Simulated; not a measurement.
Reactions of BGeH9Si2 (`[BH2][GeH2][SiH2][SiH3]`).

Isolated molecules relaxed with PBE0-D4/def2-TZVP; ΔE leaves out vibrations. CCSD(T)/CBS adds triple-zeta CCSD(T) − MP2 to the extrapolated MP2 energy (def2 sets, frozen cores). This one scheme is used for every species. Elements past krypton have def2 core potentials. For Br, Ge, Se, Sn outer-core shells are correlated without core-valence functions, which leaves a few kJ/mol of doubt a bond. Scalar relativity is left out up to krypton. One conformer a species, not always the lowest.

Q: Order these by ΔE at CCSD(T)/CBS, lowest first. (An estimate is asked.)
A. `[BH2][GeH2][SiH2][SiH3]` + `C=N` → `BN=C` + `[SiH3][SiH2][GeH3]`
B. `[BH2][GeH2][SiH2][SiH3]` + `CC[SeH]` → `B[Se]CC` + `[SiH3][SiH2][GeH3]`
C. `[BH2][GeH2][SiH2][SiH3]` + `OC([SiH3])S` → `[SiH3]OC([SiH3])S` + `[BH2][GeH2][SiH3]`
D. `[BH2][GeH2][SiH2][SiH3]` + `C[O][AlH][Br]` → `[BH2][GeH2][Br]` + `C[O][AlH][SiH2][SiH3]`
E. `[BH2][GeH2][SiH2][SiH3]` + `[GeH3][SiH2][GeH3]` → `[SiH3][SiH2][GeH2][GeH2][SiH2][GeH3]` + BH₃
F. `[BH2][GeH2][SiH2][SiH3]` + `OP[SiH3]` → `OP([SiH3])[SiH3]` + `[BH2][GeH2][SiH3]`
G. `[BH2][GeH2][SiH2][SiH3]` + `[SiH3][GeH3]` → `[SiH3][SiH2][GeH2][SiH2][GeH3]` + BH₃
H. `[BH2][GeH2][SiH2][SiH3]` + `[NH2][SnH2][OH]` → `[OH][SnH2][NH][SiH3]` + `[BH2][GeH2][SiH3]`

A: A (-119.5 kJ/mol), B (-105.0 kJ/mol), C (-91.9 kJ/mol), H (-56.7 kJ/mol), E (-48.3 kJ/mol), G (-30.1 kJ/mol), F (-9.8 kJ/mol), D (+107.2 kJ/mol).

Largest T1 diagnostic: 0.016, for `BN=C`.

Wall times of runs on species here (4 to 20 atoms): PBE0-D4/def2-TZVP relaxation (21 runs), 2 s to 3.4 min each on 2 to 6 threads, plus one NVIDIA H100 GPU for 2 of the runs; PBE0-D4/def2-TZVP vibrational analysis (13 runs), 3.5 s to 3.2 min each on 2 to 4 threads. They ran on various AMD EPYC, Arm Neoverse and Intel Xeon processors (where recorded). Some hosts and some GPUs were shared, and the program was a development build.
